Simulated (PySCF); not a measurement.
Cl3Pb (SMILES [Cl][Pb-]([Cl])[Cl]), charge -1, singlet, geometry from GFN2-xTB (such geometries of metal compounds can be far from the true shape) (core potentials on Pb).

Here is a job for PySCF.
```python
from pyscf import gto, scf

mol = gto.M(
    atom='''
Pb   -0.00361800    0.00715892    0.42408556
Cl    2.27112670   -0.56342976   -0.65322014
Cl   -0.64852821    2.22612561   -0.72521865
Cl   -1.60514694   -1.69722710   -0.66715038
''',
    basis='def2-svpd',
    ecp={'Pb': 'def2-svpd'},
    charge=-1,
    verbose=5,
)

mf = scf.RHF(mol)
mf = mf.density_fit(auxbasis='def2-universal-jkfit')
mf.kernel()
mf.analyze()
```

Task: Estimate the HOMO energy that DF-HF/def2-SVPD (PySCF) returns for this input.

Result: -5.53 eV

Task: Predict the number of basis functions from DF-HF/def2-SVPD.

Result: 113

Task: Estimate the HOMO-LUMO gap that DF-HF/def2-SVPD returns for this input.

Result: 9.96 eV

Task: Predict the nuclear repulsion energy from DF-HF/def2-SVPD.

Result: 343.6574 Eh

Task: Estimate the total energy that DF-HF/def2-SVPD returns for this input.

Result: -1570.1692 Eh
